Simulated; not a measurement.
Input (PBE0/def2-TZVPD):

Input:
```yaml
crystal:
  periodic: [false, false, false]
  atoms:
    - {symbol: Co, position_ang: [0.00000000, 0.00000000, 0.00000000]}
basis:
  gaussian:
    orbitals: def2-TZVPD
hamiltonian:
  xc: {name: PBE0}
total_charge: 1
magnetization: {spin_polarized: true, initial_magnetization: 2}
scf: {lower_state_search: full}
```

End of the output:

```
Functional definition: PBE0
integrals: 0.01 GiB planned
315 factors; integrals over basis functions are off by at most 9.3e-5 eV
mean field: 0.12 GiB planned
mean field evaluation 1: about -37585.6439 eV, gradient 1.2e2 eV
mean field evaluation 2: about -37585.6983 eV, gradient 1.2e2 eV
mean field evaluation 4: about -37604.1905 eV, gradient 5.9e1 eV
mean field evaluation 8: about -37611.9318 eV, gradient 6.0e-1 eV
mean field evaluation 16: about -37612.0007 eV, gradient 1.1e-2 eV
mean field evaluation 32: about -37611.9330 eV, gradient 3.4e0 eV
mean field evaluation 64: about -37423.2880 eV, gradient 1.1e2 eV
mean field evaluation 96: about -37611.6468 eV, gradient 1.2e-1 eV
mean field evaluation 128: about -37611.6468 eV, gradient 2.7e-1 eV
mean field evaluation 160: about -37612.0007 eV, gradient 1.9e-5 eV
mean field evaluation 192: about -37612.0007 eV, gradient 9.3e-5 eV
mean field evaluation 224: about -37611.9918 eV, gradient 1.9e0 eV
mean field -37612.00069287 eV, -1382.2155311334 hartree, gradient 1.1e-5 eV, S^2 2.002221; 17 other end points of the search recorded, 0 dependent functions left out
reference -37612.00071312 eV, -1382.2155318775 hartree; 14, 12 occupied and 34, 36 virtual orbitals, 315 factors
Total energy: -37612.00071312 eV, -1382.2155318775 hartree
```
